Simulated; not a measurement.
A set of 12 reactions (substitution), with CCSD(T)/CBS values in kJ/mol:

```csv
reaction,ΔE
`CCCC(N)=O` + HCl → `CCCCl` + `NC=O`,40.9
`BOC([SiH3])[SiH3]` + H₂Te → `[SiH3]C([SiH3])[TeH]` + `BO`,-100.7
`C[SiH2]/C(Cl)=C\F` + H–F → `C[SiH2]/C(F)=C\F` + HCl,43.1
`C=[C]([AlH2])[SnH3]` + CH₃SH → `C=[C]([AlH2])SC` + `[SnH4]`,16.6
`CCCC(N)=O` + CH₃OH → `CCCC(=O)OC` + NH₃,-18.9
`C[Se]C(O)F` + `O[SiH2]O` → `O[SiH2]OC(O)F` + `C[SeH]`,-18.7
`C=C[SiH](Br)C=C` + `[OH][Ti]([Cl])([Cl])[Cl]` → `C=C[O][Ti]([Cl])([Cl])[Cl]` + `C=C[SiH2]Br`,54.0
`CCCC(N)=O` + `CC[SeH]` → `CC[Se]C` + `CCC(N)=O`,0.5
`F/C(=C/Cl)C[SiH3]` + `[SiH3][SeH]` → `[SiH3]C[Se][SiH3]` + `F/C=C/Cl`,31.3
`O[B-]1(O)OC=CC=[O+]1` + `CC(N)O` → `CC(O)NC=O` + `C=COB(O)O`,-24.7
`C=CCOB(O)O` + CH₃SH → `C=CSC` + `COB(O)O`,5.5
`CCCCCCCCO` + H₂S → `OCCCS` + `CCCCC`,2.4
```

Gas-phase electronic energies from the program, PBE0-D4/def2-TZVP geometries. CCSD(T)/CBS is the MP2 limit (def2-TZVPP, def2-QZVPP) plus CCSD(T) − MP2 in def2-TZVPP, frozen cores. This one scheme is used for every species. Double bonds are as drawn, so ΔE can hold a change between cis and trans. Functionals use def2-TZVPP. B3LYP here is the variant with VWN-RPA as its local correlation; programs differ in this. Elements past krypton have def2 core potentials. For Br, Se, Sn, Te, Ti outer-core shells are correlated without core-valence functions, which leaves a few kJ/mol of doubt a bond. Scalar relativity is left out up to krypton. Each species was taken in one conformer, which may not be the lowest.

(1) Give the mean, mean absolute and largest difference (level minus CCSD(T)/CBS, kJ/mol) for: PBE-D4, r2SCAN-D4, PBE0-D4, ωB97X-V, B2PLYP, r2SCAN, B3LYP, SCS-MP2/def2-TZVPP, CCSD/def2-TZVPP, CCSD(T)/def2-TZVPP, HF/def2-QZVPP, SCS-MP2/def2-QZVPP, HF/CBS(def2), MP2/CBS(def2). (Estimate.)

The largest T1 diagnostic in the set is 0.024, for `[OH][Ti]([Cl])([Cl])[Cl]` (customary mark 0.02).

CCSD(T)/CBS is a level of theory with its own doubt, and the functionals carry their triple-zeta basis error, so these figures describe this set and don't rank the functionals.

## Answers

(1) The program gave:
| level | mean | mean absolute | largest |
| --- | --- | --- | --- |
| PBE-D4 | -2.5 | 8.4 | -20.2 |
| r2SCAN-D4 | -2.2 | 8.3 | -18.3 |
| PBE0-D4 | -1.2 | 6.3 | -15.8 |
| ωB97X-V | -0.8 | 6.0 | 19.7 |
| B2PLYP | -2.8 | 6.5 | 16.4 |
| r2SCAN | -2.6 | 8.7 | -17.6 |
| B3LYP | -4.1 | 10.7 | 28.9 |
| SCS-MP2/def2-TZVPP | -1.6 | 1.9 | -5.3 |
| CCSD/def2-TZVPP | -0.1 | 4.3 | 12.2 |
| CCSD(T)/def2-TZVPP | -0.2 | 3.3 | 8.9 |
| HF/def2-QZVPP | -4.9 | 13.7 | -31.7 |
| SCS-MP2/def2-QZVPP | -1.5 | 2.5 | -7.1 |
| HF/CBS(def2) | -4.9 | 13.7 | -31.9 |
| MP2/CBS(def2) | 0.1 | 5.1 | -17.2 |

Wall-clock times of runs on species here (2 to 27 atoms): PBE-D4/def2-TZVPP single point (44 runs), 0.2 to 7.5 s each on 2 to 4 threads, plus one NVIDIA H100 GPU for 10 of the runs; wB97X-V/def2-TZVPP single point (44 runs), 0.4 to 13 s each on 2 to 4 threads, plus one NVIDIA H100 GPU for 10 of the runs; MP2/def2-QZVPP single point (34 runs), 4.1 to 40 s each on 2 to 4 threads, plus one NVIDIA H100 GPU for 10 of the runs; PBE0-D4/def2-TZVP vibrational analysis (28 runs), 1.2 s to 3.8 min each on 2 to 4 threads, plus one NVIDIA H100 GPU for 2 of the runs. They ran on various AMD EPYC, Arm Neoverse and Intel Xeon processors (where recorded). Some hosts and some GPUs were shared, and the program was a development build.
